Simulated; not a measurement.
# Ligand exchange: SiBr4 + CuH → SiHBr3 + CuBr

Species: SiBr4 (tetrabromosilane) `Br[Si](Br)(Br)Br`, singlet; CuH, singlet; SiHBr3 `Br[SiH](Br)Br`, singlet; CuBr (copper(i) bromide), singlet. The partners trade Br for H: Si–Br and Cu–H bonds give way to Si–H and Cu–Br.

Shapes, held fixed at every level: PBE0-D4/def2-TZVP. Programs: an electronic-structure code. The zero-point and thermal change to 298 K, harmonic and unscaled (PBE0-D4/def2-TZVP), is +6.7 kJ/mol.

(1) Estimate ΔH(298 K) of this reaction.

Results:

(1) wB97M-V/def2-TZVPP gives ΔH(298 K) = -62.3 kJ/mol; the levels span -143.0 to -31.4. The median of the levels is -65.3. No measured value is set beside it here. Relativity is left out for Br, Cu. Core time is wall time times threads, on shared x86 and Arm servers, and rough.

| level | kind | ΔH(298 K) (kJ/mol) | core time (sum over the molecules) |
| --- | --- | --- | --- |
| HF/def2-SVP | Hartree–Fock | -143.0 | – |
| HF/def2-TZVPP | Hartree–Fock | -133.4 | – |
| SPW92/def2-TZVPP | LDA | -31.4 | 11 s |
| B3LYP-D4/def2-TZVPP | global hybrid | -54.2 | 56 s |
| PBE0-D4/def2-TZVPP | global hybrid | -58.8 | 39 s |
| r2SCAN0-D4/def2-TZVPP | global hybrid | -68.3 | 64 s |
| wB97X-V/def2-TZVPP | range-separated hybrid | -71.2 | 78 s |
| wB97M-V/def2-TZVPP | range-separated hybrid | -62.3 | 2 min |

Time and hardware: 36 timed runs behind this (inputs of 2 to 5 atoms) needed 0.36 to 90 s of wall time each (median 4.7 s), on 2 to 4 threads of AMD EPYC 7R13 or Intel Xeon Platinum 8488C, plus one NVIDIA H100 GPU for 3 of the runs. The hosts and some GPUs were shared, and the program was a development build.
